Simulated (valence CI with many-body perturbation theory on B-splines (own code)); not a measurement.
**Rg XCVII: key properties**

Calculated by valence CI with perturbative core correlation (CI+MBPT): five valence electrons over a frozen Dirac-Fock core [Ne], radial functions for each j: 11 s, 11 p, 10 d, 8 f, 5 g, 2 h, with the one-electron correlation potential Σ1 (screened to all orders), the two-electron term Σ2, the three-electron term Σ3, Breit, model QED; selected single and double excitations, second order for the rest, scaled by the run's own slope (own B-spline code, finite nucleus).

No measured spectrum was set against this ion. As an estimate, large intervals hold to a few tenths of a per cent, small ones and those within an open d or f shell to about a per cent. Among the levels kept, up to 3900 cm⁻¹ of a level comes from second order outside the variational space, and about a tenth of that is noise between levels of different J, which matters for small intervals. The start configuration was taken from a lighter ion of the sequence.

Levels are named by their leading jj configuration (3d3/2^4 stands for four electrons in 3d with j = 3/2), which in mixed levels can hold well under half, so a name can repeat and another be missing.

Rates and lifetimes use the calculated energies. Strong lines usually hold to 10 to 20 %, long lifetimes can be off by a factor of two.

What is the ground level?

(3s^2 3p1/2^2 3p3/2) J=3/2, composition 50 % 3s2.3p3 2P° + 28 % 3s2.3p3 2D° + 23 % 3s2.3p3 4S°, g = 1.304.

Name the longest-lived excited levels whose lifetime is computed, and their main decay.

(3s^2 3p1/2 3p3/2 3d5/2) J=9/2 at 30109 × 10³ cm⁻¹ lives 65.1 ps, mostly by E2 to (3s^2 3p1/2^2 3d5/2) J=5/2; (3s^2 3p1/2 3p3/2 3d3/2) J=7/2 at 25879 × 10³ cm⁻¹ lives 41.4 ps, mostly by E2 to (3s^2 3p1/2^2 3d3/2) J=3/2; (3s^2 3p1/2^2 3d3/2) J=3/2 at 3156.3 × 10³ cm⁻¹ lives 30.2 ps, mostly by E1 to (3s^2 3p1/2^2 3p3/2) J=3/2.

Among levels below 58102 × 10³ cm⁻¹, which E1 lines absorb most strongly from the ground level?

to (3s^2 3p1/2 3p3/2 3d3/2) J=3/2 at 0.3753 nm, f = 0.799; to (3s^2 3p1/2 3p3/2 3d3/2) J=5/2 at 0.3793 nm, f = 0.543; to (3s^2 3p1/2 3p3/2 3d3/2) J=1/2 at 0.3762 nm, f = 0.267.

How well does LS coupling describe the low levels?

Among the lowest 20 levels the leading LS term, summed over configurations, holds 48 % on average. For single configurations the figures are 45 % in LS and 89 % in jj coupling. Terms mix most in the J = 7/2 level at 28642 × 10³ cm⁻¹, where the leading one holds 29 %.

What is the ionisation energy?

15790 eV.

The calculation behind this took 2.6 min (wall time) on one thread of Arm Neoverse V2. The host was shared, so the time is rough.
